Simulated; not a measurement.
Values are calculated unless marked as measured or tabulated.
Question: Isoelectronic series with 75 electrons, all held in the configuration [Xe] 4f14 5d5 6s2, which need not be the ground one along the series. Level of theory: scalar-relativistic Kohn-Sham, PBE, spin-unpolarised, spherical densities, finite nucleus; Fermi nuclear charge, rms radius of each element as measured or else 0.836 A^(1/3) + 0.57 fm (a radial shooting solver on a logarithmic mesh with Libxc functionals). Total energies (hartree) and mean radii <r> (bohr):

| ion | E (hartree) | 5d | 6s | 4f | 5p |
|---|---|---|---|---|---|
| Re | -16689.4328 | 1.932 | 3.072 | 0.5805 | 1.208 |
| Bi8+ | -21504.6045 | 1.091 | 1.671 | 0.4383 | 0.9140 |
| Es24+ | -33573.1391 | 0.6758 | 0.9822 | 0.3056 | 0.6176 |
| Bh32+ | -41022.1854 | 0.5743 | 0.8162 | 0.2669 | 0.5319 |
| Mc40+ | -49620.3587 | 0.5002 | 0.6937 | 0.2372 | 0.4665 |

Estimate the row of Pa16+.

Answer: E (hartree) -27105.7864; 5d 0.8270; 6s 1.230; 4f 0.3588; 5p 0.7362.

Time and hardware: 6 timed runs behind this took 0.15 to 0.16 s of wall time each (median 0.15 s), on one thread (processor not recorded).
